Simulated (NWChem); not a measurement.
System: CHF2NOSi; SMILES F[Si]1(F)N=CO1

Input file for NWChem:

```
start job
memory heap 200 mb stack 900 mb global 1100 mb
geometry units angstroms noautosym nocenter noautoz
  F     -0.026898     1.273909     1.277283
  Si    -0.067363     0.324680     0.000000
  F     -0.026898     1.273909    -1.277283
  N     -1.099835    -1.087979     0.000000
  C      0.025464    -1.706902     0.000000
  O      1.139208    -0.902396     0.000000
  H      0.202097    -2.792330     0.000000
end
basis spherical
  F library def2-svp
  Si library def2-svp
  N library def2-svp
  C library def2-svp
  O library def2-svp
  H library def2-svp
end
dft
  xc m05-2x
  iterations 150
end
cosmo
  do_cosmo_smd true
  solvent cychexan
end
task dft energy
```

NWChem printed, in part:

```
             Northwest Computational Chemistry Package (NWChem) 7.3.0
             --------------------------------------------------------

                             Geometry "geometry" -> ""
                             -------------------------

 Output coordinates in angstroms (scale by  1.889725989 to convert to a.u.)

  No.       Tag          Charge          X              Y              Z
 ---- ---------------- ---------- -------------- -------------- --------------
    1 F                    9.0000    -0.02689800     1.27390900     1.27728300
    2 Si                  14.0000    -0.06736300     0.32468000     0.00000000
    3 F                    9.0000    -0.02689800     1.27390900    -1.27728300
    4 N                    7.0000    -1.09983500    -1.08797900     0.00000000
    5 C                    6.0000     0.02546400    -1.70690200     0.00000000
    6 O                    8.0000     1.13920800    -0.90239600     0.00000000
    7 H                    1.0000     0.20209700    -2.79233000     0.00000000

 Effective nuclear repulsion energy (a.u.)     314.7801776235

                                 NWChem DFT Module
                                 -----------------

 Summary of "ao basis" -> "ao basis" (spherical)
 ------------------------------------------------------------------------------
       Tag                 Description            Shells   Functions and Types
 ---------------- ------------------------------  ------  ---------------------
 F                          def2-svp                 6       14   3s2p1d
 Si                         def2-svp                 8       18   4s3p1d
 N                          def2-svp                 6       14   3s2p1d
 C                          def2-svp                 6       14   3s2p1d
 O                          def2-svp                 6       14   3s2p1d
 H                          def2-svp                 3        5   2s1p

 in cosmo_initialize ...
 calling solv_data for solv:cychexan

 solvent parameters
 solvname_short: cychexan
 solvname_long:  cyclohexane
 dielec:        2.0165
 dielecinf:     2.0352
 nonaqueous SMD model solvent descriptors
 dielec:        2.0165
 sola:          0.0000
 solb:          0.0000
 solc:          0.0000
 solg:         35.4800
 solh:          0.0000
 soln:          1.4266

[...]

                                COSMO-SMD solvation results
                                ---------------------------

             internal energy in gas <Psi(g)|H|Psi(g)> =      -657.577160376339
         internal energy in solvent <Psi(s)|H|Psi(s)> =      -657.576932014334
                               delta internal energy  =         0.000228362005 (    0.14 kcal/mol)
   total free energy in solvent <Psi(s)|H+V/2|Psi(s)> =      -657.581546950327
 polarization energy contribution <Psi(s)|V/2|Psi(s)> =        -0.004614935993 (   -2.90 kcal/mol)
    total free energy in solvent including G(SMD-CDS) =      -657.580010022224
                       G(SMD-CDS) energy contribution =         0.001536928103 (    0.96 kcal/mol)
     1 M fixed-concentration free energy of solvation =        -0.002849645885 (   -1.79 kcal/mol)

                       DFT Final Molecular Orbital Analysis
                       ------------------------------------

 Vector   25  Occ=2.000000D+00  E=-4.724003D-01
              MO Center=  1.1D-01, -1.1D+00,  1.5D-09, r^2= 2.6D+00
   Bfn.  Coefficient  Atom+Function         Bfn.  Coefficient  Atom+Function
  ----- ------------  ---------------      ----- ------------  ---------------
    79     -0.290475  6 O  py                89     -0.271347  7 H  s
    65      0.264624  5 C  py                51      0.255720  4 N  py
    17     -0.235693  2 Si s                 78      0.184074  6 O  px
    82     -0.184257  6 O  py                50     -0.163804  4 N  px
    64     -0.157480  5 C  px                23      0.156387  2 Si py

 Vector   26  Occ=2.000000D+00  E=-3.785553D-01
              MO Center= -8.6D-02, -1.0D+00, -1.4D-09, r^2= 1.9D+00
   Bfn.  Coefficient  Atom+Function         Bfn.  Coefficient  Atom+Function
  ----- ------------  ---------------      ----- ------------  ---------------
    80      0.423046  6 O  pz                52      0.412196  4 N  pz
    83      0.350402  6 O  pz                55     -0.326542  4 N  pz
    66     -0.205577  5 C  pz                69     -0.117958  5 C  pz
    31     -0.061027  2 Si d  1               4      0.049513  1 F  px
    36     -0.049513  3 F  px                 7     -0.039258  1 F  px

 Vector   27  Occ=2.000000D+00  E=-3.751539D-01
              MO Center= -7.0D-01, -1.1D+00,  7.6D-10, r^2= 1.9D+00
   Bfn.  Coefficient  Atom+Function         Bfn.  Coefficient  Atom+Function
  ----- ------------  ---------------      ----- ------------  ---------------
    50      0.410345  4 N  px                78     -0.314525  6 O  px
    53     -0.286318  4 N  px                51      0.267431  4 N  py
    81     -0.240901  6 O  px                49      0.203561  4 N  s
    48      0.176381  4 N  s                 17     -0.175235  2 Si s
    54     -0.161383  4 N  py                22      0.136305  2 Si px

 Vector   28  Occ=0.000000D+00  E= 1.202488D-02
              MO Center= -2.1D-01, -1.3D+00, -3.5D-10, r^2= 2.1D+00
   Bfn.  Coefficient  Atom+Function         Bfn.  Coefficient  Atom+Function
  ----- ------------  ---------------      ----- ------------  ---------------
    69      0.632060  5 C  pz                66      0.523254  5 C  pz
    55     -0.398046  4 N  pz                27     -0.387884  2 Si pz
    52      0.305867  4 N  pz                83     -0.179281  6 O  pz
    80     -0.164446  6 O  pz                 3      0.138516  1 F  s
    35     -0.138516  3 F  s                 24     -0.129636  2 Si pz

[...]
```

Level: M05-2X/def2-SVP, SMD on the gas-phase geometry. The geometry was optimised at PBE0/def2-SVP. Solvent: cyclohexane.
